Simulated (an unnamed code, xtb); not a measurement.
Isomers of C4H5ClN2Si in order of energy

4 gas-phase structures of C4H5ClN2Si, from a drawn sample of its isomers (lower ones may exist). Each was relaxed with GFN2-xTB; where two conformers were screened, the lower at r2SCAN-D4/def2-SVP is listed:

A. `[SiH3]c1cnc(Cl)cn1`, a singlet
B. `[SiH3]c1ccc(Cl)nn1`, a singlet
C. `[SiH3]c1cc(Cl)ncn1`, a singlet
D. `C=N[Si@H](Cl)/C=C/C#N`, a singlet

Make a reasoned guess at their ranking by r2SCAN-D4/def2-SVP single-point energy.

Calculated order at r2SCAN-D4/def2-SVP: D (0.0), C (26.4), A (43.8), B (131.3) kJ/mol.

Energies above the lowest of each column, in kJ/mol; the last columns are at PBE-D3(BJ)/def2-SVP geometries and were run for some of them only (a dash: not run or not comparable):

| structure | GFN2-xTB | HF/STO-3G | r2SCAN-D4/def2-SVP | PBE-D3(BJ)/def2-SVP | CCSD(T)/def2-SVP + ΔMP2/def2-TZVPP |
| --- | --- | --- | --- | --- | --- |
| D | 109.5 | 0.0 | 0.0 | 0.0 | 0.0 |
| C | 0.0 | 5.8 | 26.4 | 24.1 | 100.7 |
| A | 23.8 | 18.6 | 43.8 | 39.0 | 120.6 |
| B | 86.3 | 81.0 | 131.3 | – | – |

CCSD(T)/def2-SVP + ΔMP2/def2-TZVPP puts D lowest of those it was run on; GFN2-xTB picks C. Some further structures that were screened fall inside this span and aren't listed. Flexible structures stand in one conformer each, not always the lowest. A keeps a small imaginary mode. Frequencies (GFN2-xTB) were run for A, C, D alone. The ΔMP2 step shifts differences by up to 18.7 kJ/mol, which makes them less sure. ΔMP2 is the change of the MP2 energy from the smaller to the larger basis.

Over these structures GFN2-xTB departs from r2SCAN-D4/def2-SVP by 52.5 kJ/mol on average once a common shift is removed. The r2SCAN-D4/def2-SVP energy: about 2.3 s on a shared host (unnamed code).

Hardware for the timed runs behind this: 4 threads of Arm Neoverse V1. The machines were shared, and the unnamed code was a development build.
